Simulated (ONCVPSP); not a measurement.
# Pseudopotential generation for niobium: ONCV, PBE, fully relativistic.

Nb (Z = 41), optimised norm-conserving Vanderbilt (ONCV), made with ONCVPSP 4.0.1 (PBE, fully relativistic). Core [Ar] 3d10, reference 4s2 4p6 4d4 (charge +1). Waves: 4s: rc 1.80 bohr, ncon 3, nbas 6, qcut 5.3 1/bohr, 2 projectors, debl 2 Ha; 4p: rc 1.45 bohr, ncon 4, nbas 8, qcut 6.5 1/bohr, 2 projectors, debl 3.9 Ha; 4d: rc 2.65 bohr, ncon 4, nbas 9, qcut 6.5 1/bohr, 2 projectors, debl 3.4 Ha. Local part: polynomial inside 1.05 bohr (lpopt 2, dvloc0 0 Ha). Core correction: Teter function, fcfact 6, rcfact 1.8.

Open shells are filled in proportion to 2j + 1.

In the s channel the program set the typed energies aside and used -2.381, 0.250 Ha.

All-electron outer shells of the reference configuration (PBE, scalar-relativistic, ld1.x):

```csv
shell,level (eV),outermost node (bohr),outermost maximum (bohr)
4s,-64.81,0.53,1.04
4p,-40.97,0.54,1.12
4d,-9.31,0.55,1.49
```

Problem. Estimate the cutoffs (Ha) at which the residual kinetic energy of the hardest occupied pseudo-wave falls to 1 and 0.1 mHa per electron.

Solution. 20 Ha and 80 Ha.

Problem. What does a ghost test show?

Solution. No bound ghost flagged; no localised positive-energy state flagged.

Problem. Which valence shell sets the plane-wave cutoff?

Solution. 4p: 20 Ha for 1 mHa per electron, against 13 Ha for 4d.

Problem. Tests: 4s2 4p6 4d4 5s1; 4s2 4p6 4d3; 4s2 4p6 4d2; 4s2 4p6 4d4 5p1. Which has the largest error in its energy relative to the reference configuration, and how large is it?

Solution. 4s2 4p6 4d2, with +7.3 meV (all-electron minus pseudo) on +38.76 eV.

Time and hardware: the ONCVPSP run behind this needed 5.3 s on one thread (processor not recorded).
